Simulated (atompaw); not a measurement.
Pseudopotential generation for vanadium (V): PAW (atompaw), LDA (PW92), scalar-relativistic.

atompaw 4.2.0.5 was run on this input:

```
V 23
LDA-PW scalarrelativistic loggrid 1500 logderivrange -8 5 326
4 4 3 0 0 0
4 0 0
4 1 0
3 2 3
0 0 0
c
c
v
v
c
v
v
v
2
1.95 1.90 1.50 1.70
n
n
y
0.4
n
modrrkj vanderbiltortho besselshape
3 0 ultrasoft
1.60
1.45
1.55
1.65
1.95
1.95
PWSCFOUT
UPFDX 0.0125d0 UPFXMIN -7.d0 UPFZMESH 23.d0
END
```

Command:

```bash
atompaw < V.input > V.log
```

Output (summary file):

```
Completed calculations for V (AE)

 Exchange-correlation type: LDA, Perdew-Wang correlation

 Radial integration grid is logarithmic
 r0 =   3.5730895E-04 h =   8.2181060E-03   n =      1500 rmax =   8.0000000E+01

 Scalar relativistic calculation

 AEatom converged in  27 iterations
   nz     =  23.00
   delta  =       3.020811532554E-17

 All Electron Orbital energies:
  n  l      occupancy      energy
  1  0      2.0000000E+00 -3.9454394E+02
  2  0      2.0000000E+00 -4.5390662E+01
  3  0      2.0000000E+00 -6.3542331E+00
  4  0      0.0000000E+00 -1.3144596E+00
  2  1      6.0000000E+00 -3.8171761E+01
  3  1      6.0000000E+00 -4.4522089E+00
  4  1      0.0000000E+00 -9.5064043E-01
  3  2      3.0000000E+00 -1.5865962E+00

 Total energy
   Total                    :    -1892.47117453677311

 ---
 Completed calculations for V (SC)

 Exchange-correlation type: LDA, Perdew-Wang correlation

 Radial integration grid is logarithmic
 r0 =   3.5730895E-04 h =   8.2181060E-03   n =      1500 rmax =   8.0000000E+01

 Scalar relativistic calculation

 SCatom converged in   1 iterations
   nz     =  23.00
   delta  =       4.993541687300E-17

 Valence Electron Orbital energies:
  n  l      occupancy      energy
   3  0      2.0000000E+00 -6.3542331E+00
   4  0      0.0000000E+00 -1.3144596E+00
   3  1      6.0000000E+00 -4.4522089E+00
   4  1      0.0000000E+00 -9.5064044E-01
   3  2      3.0000000E+00 -1.5865962E+00

 Total energy
   Total                    :    -1892.47117454326940
   Valence                  :     -207.80116721715507

 PAW parameters:
       lmax =            2
         rc =    1.9649827997578257
        irc =         1049
   rc_shape =    1.9014276358862068
    rc_vloc =    1.5105131127728970
    rc_core =    1.7087266190663031
   Vloc: Non norm-conserving form with l= 3;e=   0.0000E+00
   Projector type: modified RKKJ projectors + Vanderbilt ortho.
   Bessel compensation charge shape zeroed at   1.9014E+00

 Number of basis functions     6
 No.   n  nodes  l      Energy         Cp coeff         Occ
  1    3    2    0   -0.6354233E+01  0.9361658E+01  0.2000000E+01
  2    4    3    0   -0.1314460E+01  0.3871813E+02  0.0000000E+00
  3    3    1    1   -0.4452209E+01  0.2784784E+01  0.6000000E+01
  4    4    2    1   -0.9506404E+00  0.4991847E+02  0.0000000E+00
  5    3    0    2   -0.1586596E+01  0.1803525E+01  0.3000000E+01
  6  999    1    2    0.4000000E+00  0.1583737E+01  0.0000000E+00

 Eigenvalues of overlap operator (in the basis of projectors):
    1        1.27680347E+00
    2        1.72231042E+00
    3        5.23567004E+00
    4        3.47188512E+01
    5        4.55797087E+01
    6        8.64704565E+02

 Orbital leakage outside PAW augmentation regions
   orb  is_core?  %out_of_sphere
   1 0    T           0.00
   2 0    T           0.00
   3 0    F           1.23
   4 0    F          82.06
   2 1    T           0.00
   3 1    F           2.85
   4 1    F          90.15
   3 2    F          15.97

 Summary of PAW energies
   Total valence energy     :   -207.79702976435885
   Smooth energy            :     21.79571156881079
   One center               :   -229.59274133316964
   Smooth kinetic           :     31.64976405358064
   Vloc energy              :    -12.46354895027410
   Smooth exch-corr         :     -9.73789520638358
   One-center xc            :    -75.79215282736362
```

The run took about 1.8 s on one core of a shared server CPU.
